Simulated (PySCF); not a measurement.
Calculation: PBE-D3(BJ)/def2-TZVP // PBE0-D4/def2-SVP (PySCF). Isolated molecules, 0 K electronic values unless said otherwise. One relaxed conformer stands for a flexible species; it need not be the lowest. Excitations are Tamm–Dancoff values on a coarser integration grid. The basis has no diffuse functions, so Rydberg states are missing or too high.

Reference species (SMILES): `C[O][In]([O]C)[N](C)C` (neutral, multiplicity 1).

```json
{
  "S1–T1 gap (TDA)": "0.34 eV",
  "HOMO–LUMO gap": "2.53 eV"
}
```

Changed species: `C[O][In]([O]C)[O]C` (0 of 3 OCH3 replaced by N(CH3)2; the reference has 1 of 3 OCH3 replaced by N(CH3)2).

Task: What does the change do to the S1–T1 gap (TDA) and HOMO–LUMO gap?

Result: the S1–T1 gap (TDA) falls by 0.07 eV, to 0.27 eV; the HOMO–LUMO gap increases by 0.66 eV, to 3.19 eV.
